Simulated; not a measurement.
Ideal-gas functions of Cl₂H₂SSi (`S[SiH](Cl)Cl`) at 400 K and 1 bar, from a frequency run at PBE0-D4/def2-TZVP.

Molar mass 133.08 g/mol, point group C1 (symmetry number 1), electronic degeneracy 1, moments of inertia 205.706, 218.818, 394.834 u Å². Harmonic wavenumbers (cm⁻¹, unscaled): 138, 157, 208, 237, 476, 579, 588, 728, 799, 815, 2274, 2697.

Use S(trans) = R[1.5 ln M + 2.5 ln T − 1.1517]; rotational temperatures θ = 24.2544 K / I; S(rot) = R[ln(√π/σ · √(T³/θAθBθC)) + 1.5]; for each mode x = 1.438777 ν̃/T, S = R[x/(eˣ − 1) − ln(1 − e⁻ˣ)] and H = RT x/(eˣ − 1); 1 cm⁻¹ = 0.0119627 kJ/mol; R = 8.31446 J/(mol·K).

Problem. By hand: the entropy, in J/(mol·K).

Solution. Translation 176.0. Rotation: θ = 0.1179, 0.1108, 0.0614 K, giving 121.6. Vibration, mode by mode: 14.22, 13.18, 10.92, 9.89, 4.79, 3.57, 3.48, 2.34, 1.91, 1.83, 0.02, 0.01, in all 66.2. Electronic 0.0. Sum 363.8 J/(mol·K).

Problem. By hand: H − E and G − E in kJ/mol, counted from the electronic energy.

Solution. Zero-point energy ½ × 9696 × 0.0119627 = 58.0; thermal vibration 14.4; translation, rotation and pV give 4 RT = 13.3. H − E = 85.7 kJ/mol, and G − E = 85.7 − 400 × 363.8/1000 = -59.8 kJ/mol.

Vibration gives 18 % of the entropy, 14.2 J/(mol·K) of it from the mode under 150 cm⁻¹: soft modes count most, and the harmonic formula is weakest for them. The sum counts one conformer and one mirror image; others add a mixing term.

Wall-clock times of runs on this molecule (6 atoms): PBE0-D4/def2-TZVP relaxation, 17 s; PBE0-D4/def2-TZVP vibrational analysis, 68 s. They ran on 2 threads (processor not recorded). The program was a development build.
